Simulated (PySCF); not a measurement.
# Excitation energies in several basis sets

Compound: C₂H₅GeN₂P.
SMILES: `N#C/C=[N]\[GeH2][PH2]`

TDDFT with PBE0 (PySCF), vertical singlets, core orbitals frozen in the response, spherical d and f functions. One conformer (not necessarily the lowest) at the PBE0-D3(BJ)/def2-SVP geometry, without solvent, vibrations or thermal averaging. The PBE0/6-31G* calculation is non-relativistic and has no spin–orbit coupling, an omission that weighs most on germanium.

```tsv
basis	functions	diffuse	S1 (eV)	S2 (eV)	S3 (eV)	S4 (eV)	S5 (eV)	LUMO (eV)	α (au)
6-31G*	116	no	3.61	4.65	5.97	6.14	6.34	-2.13	78.0
def2-SVP	131	no	3.52	4.58	5.98	6.08	6.25	-2.26	80.0
def2-SVPD	182	yes	3.51	4.45	5.92	5.99	6.09	-2.44	92.8
aug-cc-pVDZ	200	yes	3.53	4.48	5.89	5.94	6.09	-2.40	94.9
def2-TZVP	239	no	3.51	4.50	5.89	5.98	6.12	-2.39	90.1
def2-TZVPD	290	yes	3.51	4.47	5.87	5.92	6.08	-2.42	94.6
```

How much do these states and the polarisability depend on the basis?

States are compared by their number. Against the largest diffuse basis here (def2-TZVPD, itself not a converged limit), sets without diffuse functions differ by up to 0.10 eV in S1 and 0.26 eV in S5; the smaller diffuse sets differ by up to 0.02 and 0.01 eV. State by state, the largest deviation of a set without diffuse functions is S1 0.10, S2 0.17, S3 0.12, S4 0.23, S5 0.26 eV. The same number needn't mean the same state in each row. Against def2-TZVPD the polarisability deviates by -18% in 6-31G*, -15% in def2-SVP, -2% in def2-SVPD, 0% in aug-cc-pVDZ, -5% in def2-TZVP.

Wall times with 11 atoms in the input: TDDFT PBE0/6-31G*, 14 s; TDDFT PBE0/def2-SVP, 16 s; TDDFT PBE0/def2-TZVP, 42 s; TDDFT PBE0/aug-cc-pVDZ, 82 s; TDDFT PBE0/def2-SVPD, 1.8 min; TDDFT PBE0/def2-TZVPD, 2.4 min. They ran on one thread of Arm Neoverse V1. Each time covers all that its run computed. The hosts were shared, so the times are rough.
